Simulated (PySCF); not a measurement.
Isomers of C4H13NOSi2, from PBE0-D3(BJ)/def2-SVP geometry optimisation, gas phase (PySCF 2.14.0). One conformer each, no zero-point energy, no frequencies.

Question: Which is lowest in electronic energy at this level?
A. `[CH3:1][O:2][SiH2:3][N:4]([SiH3:5])[CH:6]1[CH2:7][CH2:8]1` with C1–O2–Si3–N4 162°, O2–Si3–N4–Si5 104°, Si3–N4–C6–C7 -133°: A = 1890, B = 959.9, C = 712.8 MHz, dipole 1.21 D
B. `[CH3:1][N:2]([CH3:3])[Si@H:4]1[CH2:5][CH2:6][SiH2:7][O:8]1` with C1–N2–Si4–C5 -147°, N2–Si4–C5–C6 81°, Si4–C5–C6–Si7 36°, C5–C6–Si7–O8 -26°, C6–Si7–O8–Si4 3°: A = 2377, B = 1054, C = 897.9 MHz, dipole 1.93 D
C. `[H]/[N:8]=[CH:7]\[SiH2:6][O:5][Si:2]([CH3:1])([CH3:3])[CH3:4]` with Si2–O5–Si6–C7 -121°, O5–Si6–C7–N8 -1°: A = 2106, B = 817.2, C = 731.2 MHz, dipole 2.65 D

Answer: B. That is `CN(C)[Si@H]1CC[SiH2]O1`, 9.1 kcal/mol below the next.

```tsv
SMILES	mapped SMILES	E (Eh)	relative (kcal/mol)	relative (kJ/mol)	dipole (D)
CN(C)[Si@H]1CC[SiH2]O1	[CH3:1][N:2]([CH3:3])[Si@H:4]1[CH2:5][CH2:6][SiH2:7][O:8]1	-868.35656	0.0	0.0	1.93
[H]/N=C\[SiH2]O[Si](C)(C)C	[H]/[N:8]=[CH:7]\[SiH2:6][O:5][Si:2]([CH3:1])([CH3:3])[CH3:4]	-868.34212	9.1	37.9	2.65
CO[SiH2]N([SiH3])C1CC1	[CH3:1][O:2][SiH2:3][N:4]([SiH3:5])[CH:6]1[CH2:7][CH2:8]1	-868.27780	49.4	206.8	1.21
```

As drawn, the lowest has an Si–C bond, which the highest lacks; the highest has a three-membered ring, which the lowest lacks.

Run times: 3 timed runs behind this (PBE0-D3(BJ)/def2-SVP geometry optimisation; inputs of 21 atoms) took 4.8 to 11 min of wall time each, on one thread of Arm Neoverse N1 or Intel Xeon at 2.7 GHz (where recorded). Some hosts were shared with other jobs, which can slow a run.
